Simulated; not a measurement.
C₆H₁₇Cl₂HfNSi (`C[N](C)[Hf]([Cl])([Cl])[CH2][Si](C)(C)C`) from Hartree–Fock to CCSD(T)

```xyz
28

C     1.773    2.510    0.629
N     0.353    2.275    0.769
C    -0.453    3.162   -0.035
Hf   -0.218    0.795    1.981
Cl   -2.569    0.611    2.047
Cl    0.901    0.993    4.053
C     0.618   -0.980    1.007
Si   -0.246   -1.660   -0.514
C    -1.726   -2.684    0.008
C     0.935   -2.738   -1.497
C    -0.818   -0.250   -1.617
H     2.105    2.349   -0.406
H     2.351    1.834    1.269
H     2.041    3.534    0.918
H    -0.276    4.212    0.233
H    -1.516    2.955    0.105
H    -0.226    3.046   -1.103
H     0.697   -1.782    1.755
H     1.647   -0.717    0.718
H    -2.443   -2.090    0.580
H    -1.417   -3.529    0.630
H    -2.245   -3.087   -0.865
H     0.446   -3.158   -2.381
H     1.802   -2.164   -1.837
H     1.304   -3.569   -0.891
H    -1.594    0.352   -1.135
H     0.012    0.414   -1.873
H    -1.237   -0.636   -2.550
```

Total charge 0; spin multiplicity 1. Correlated methods include outer-core shells of Hf, which these sets cover unevenly. Hf: def2 effective core potential. All single points use the PBE0-D4/def2-TZVP geometry. It is one conformer, not always the lowest. Frozen core, restricted reference.

```csv
basis,HF (Eh),MP2 corr.
def2-SVP,-1546.61586,-1.63600
def2-TZVPP,-1547.37081,-2.11096
def2-QZVPP,-1547.41927,-2.28717
```

Task: Estimate the CCSD correlation energy and the (T) correction in each basis where they were run (hartree).

Result: 
```tsv
basis	CCSD corr.	(T)
def2-SVP	-1.75581	-0.05599
def2-TZVPP	-2.21721	-0.09591
```

Wall times of runs on this molecule (28 atoms): PBE0-D4/def2-TZVPP single point, 2.7 s; PBE0-D4/def2-QZVPP single point, 5.5 s; MP2/def2-QZVPP single point, 8 s; CCSD(T)/def2-TZVPP single point, 2 min. They ran on one NVIDIA H100 GPU, with 11 threads of AMD EPYC 7R13. The hosts were shared, and the program was a development build.
